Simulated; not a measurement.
Basis sets compared for trans-Cr(phosphinine)2(CO)4 (C14H10CrO4P2). Total charge 0; singlet. Geometry PBE-D4/def2-SVP. The program on 2 threads of AMD EPYC 7R13 on a shared host and a share (18 GiB) of an NVIDIA H100 80GB HBM3; times are rough, and most runs start from earlier orbitals.

Cartesian coordinates in Å:
```
C -0.973 -1.258 3.242
C -1.369 -2.284 4.107
C -1.580 -3.615 3.705
C -1.407 -4.041 2.377
C -1.012 -3.200 1.330
C 0.773 3.242 -1.397
C 1.225 4.071 -2.431
C 1.634 3.604 -3.693
C 1.626 2.241 -4.035
C 1.214 1.219 -3.171
C 0.120 -1.360 -1.275
C -0.181 1.372 1.260
C 1.771 -0.272 0.505
C -1.821 0.279 -0.519
Cr -0.025 0.005 -0.006
O 0.207 -2.211 -2.068
O -0.281 2.225 2.050
O 2.877 -0.445 0.818
O -2.926 0.446 -0.836
P -0.686 -1.505 1.544
P 0.656 1.512 -1.549
H -0.832 -0.238 3.635
H -1.527 -2.030 5.169
H -1.893 -4.352 4.460
H -1.593 -5.102 2.142
H -0.897 -3.611 0.314
H 0.469 3.685 -0.436
H 1.260 5.157 -2.241
H 1.975 4.335 -4.441
H 1.963 1.956 -5.046
H 1.233 0.173 -3.516
```

Single mean-field runs in def2-TZVP are fitted with def2-universal-jkfit. The restricted singlet is unstable towards broken spin symmetry in Hartree–Fock (as tested in another run); at PBE-D4/def2-SVP, PBE-D4/def2-TZVP, PBE0-D4/def2-SVP, PBE0-D4/def2-TZVP this wasn't settled. No other spin state of charge 0 was run. Another isomer (singlet) lies 0.07 eV lower at PBE0-D4/def2-TZVP; other spin states weren't run for this one.

Binding counts from free atoms (C triplet, Cr septet, O triplet, P quartet, H doublet) in the same basis, without a counterpoise term.

| level | functions | energy (Eh) | HOMO (eV) | LUMO (eV) | binding per atom (eV) | wall time |
| --- | --- | --- | --- | --- | --- | --- |
| PBE-D4/def2-SVP | 369 | -2565.2995 | -4.97 | -2.40 | 5.37 | 3.5 s |
| PBE0-D4/def2-SVP | 369 | -2565.3135 | -5.83 | -1.72 | 5.13 | 4.2 s |

Task: Estimate the rows for PBE-D4/def2-TZVP (with forces), PBE0-D4/def2-TZVP.

Result: 
```json
{"level": "PBE-D4/def2-TZVP (with forces)", "functions": "737", "energy (Eh)": "-2566.6160", "HOMO (eV)": "-5.12", "LUMO (eV)": "-2.54", "binding per atom (eV)": "5.30", "wall time": "4.5 s"}
{"level": "PBE0-D4/def2-TZVP", "functions": "737", "energy (Eh)": "-2566.6212", "HOMO (eV)": "-5.92", "LUMO (eV)": "-1.81", "binding per atom (eV)": "5.06", "wall time": "4.6 s"}
```
